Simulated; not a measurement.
Final energies of [Al(Et)2]+ (C[CH2][Al+][CH2]C) in kcal/mol relative to the state "singlet", each level at its own relaxed geometry (unnamed code in def2-TZVP; open shells unrestricted; singlets unrestricted at PBE, unrestricted at r2SCAN, unrestricted at B3LYP (VWN5), unrestricted at PBE0). A star marks a level that ends at another structure (bonds, symmetry or shape) than PBE0. An optimiser finds the nearest stationary point, so a lower structure may exist.

The multiplicity alone is fixed; the levels may sit in different spatial states of the open shells.

The structure taken as zero, at PBE0/def2-TZVP:

```xyz
15

Al    -0.0927     0.0221     0.2175
C      1.4786    -0.8059     0.9639
C      1.5983    -2.3131     0.6946
H      1.4643    -0.5926     2.0400
H      2.3408    -0.2591     0.5618
H      1.6512    -2.5416    -0.3712
H      0.7687    -2.8782     1.1227
H      2.5156    -2.6884     1.1518
C     -1.6548     0.8465    -0.5522
C     -1.4380     2.2764    -1.0687
H     -2.4371     0.8141     0.2163
H     -1.9958     0.1802    -1.3546
H     -0.6899     2.3223    -1.8620
H     -1.1354     2.9625    -0.2759
H     -2.3737     2.6546    -1.4842
```
Charge +1, spin multiplicity 1.

Some of these ends are very flat (a mode under 20 cm⁻¹), so their symmetry is not resolved and earns no star.

```json
[
 {"state": "triplet", "ends at PBE0 as": "bonds of the start, bent, 98° (C2)", "PBE": "45.1", "r2SCAN": "43.3*", "B3LYP (VWN5)": "46.8", "PBE0": "47.1"},
 {"state": "singlet", "ends at PBE0 as": "bonds of the start, linear (C2)", "PBE": "0.0", "r2SCAN": "0.0", "B3LYP (VWN5)": "0.0", "PBE0": "0.0"}
]
```

* triplet, r2SCAN: same bonds, bent, 100° (C1); against PBE0: sorted bond angles differing by up to 14°; C–Al–C–C torsions 16/179° against 165/166°.
